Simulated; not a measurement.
Reactions of `C=C[SiH](O)Cl`.

Calculated with an electronic-structure code (gas phase, PBE0-D4/def2-TZVP geometries, no zero-point term in ΔE). CCSD(T)/CBS is the MP2 limit (def2-TZVPP, def2-QZVPP) plus CCSD(T) − MP2 in def2-TZVPP, frozen cores. This one scheme is used for every species, atoms too. DFT in def2-TZVPP. Open shells (•) are unrestricted, without spin–orbit coupling. Spin–orbit coupling would lower the free atoms: a little for C, Cl, O, Si. Elements past krypton have def2 core potentials. For Br, Ge, I, V outer-core shells are correlated without core-valence functions, so the limit isn't a true one: a few kJ/mol of doubt a bond, and 10 to 20 or more in all where bonds break to atoms. Scalar relativity is left out up to krypton. Each species was taken in one conformer, which may not be the lowest.

```
                                                                                   reaction  CCSD(T)/CBS(def2) (kJ/mol)
              `C=C[SiH](O)Cl` + `CN([SiH3])[SiH2]F` → `O[SiH](Cl)[SiH2]F` + `C=CN(C)[SiH3]`                         132
`C=C[SiH](O)Cl` + `[CH3][V](=[NH])([Cl])[Cl]` → `C=C[SiH](C)O` + `[NH]=[V]([Cl])([Cl])[Cl]`                         -22
                                                `C=C[SiH](O)Cl` + HI → `C=C[SiH](O)I` + HCl                          13
        `C=C[SiH](O)Cl` + `Cl[Si](Cl)(Cl)[GeH3]` → `C=C[Si](O)(Cl)Cl` + `Cl[SiH](Cl)[GeH3]`                          -9
                                           `C=C[SiH](O)Cl` + H₂S → `O[SiH](S)Cl` + ethylene                         -55
                                                           `C=C[SiH](O)Cl` → `Cl[SiH]1CCO1`                          46
                                             `C=C[SiH](O)Cl` → 2 C• + Cl• + 5 H• + O• + Si•                        3911
                                           `C=C[SiH](O)Cl` + NH₃ → `N[SiH](O)Cl` + ethylene                           ?
                                        `C=C[SiH](O)Cl` + CH₃OH → `CO[SiH](O)Cl` + ethylene                           ?
                                             `C=C[SiH](O)Cl` + HBr → `C=C[SiH](Cl)Br` + H₂O                           ?
```

(1) Fill in the missing values. (An estimate is asked.)

Largest T1 diagnostic: 0.030, for `[CH3][V](=[NH])([Cl])[Cl]`, so its coupled-cluster energy is less sure.

Answers

(1) Computed: `C=C[SiH](O)Cl` + NH₃ → `N[SiH](O)Cl` + ethylene: -61.5 kJ/mol; `C=C[SiH](O)Cl` + CH₃OH → `CO[SiH](O)Cl` + ethylene: -109.6 kJ/mol; `C=C[SiH](O)Cl` + HBr → `C=C[SiH](Cl)Br` + H₂O: +2.9 kJ/mol.

Wall-clock times of runs on species here (2 to 14 atoms): PBE0-D4/def2-TZVPP single point (24 runs), 0.2 to 12 s each on 2 to 4 threads, plus one NVIDIA H100 GPU for one of the runs; MP2/def2-QZVPP single point (15 runs), 3.5 to 46 s each on 2 to 4 threads, plus one NVIDIA H100 GPU for 2 of the runs; PBE0-D4/def2-TZVP relaxation (24 runs), 0.6 to 70 s each on 2 to 4 threads, plus one NVIDIA H100 GPU for 2 of the runs; PBE0-D4/def2-TZVP vibrational analysis (20 runs), 0.8 s to 5.1 min each on 2 to 4 threads, plus one NVIDIA H100 GPU for one of the runs. They ran on various AMD EPYC, Arm Neoverse and Intel Xeon processors (where recorded). Some hosts and some GPUs were shared, and the program was a development build.
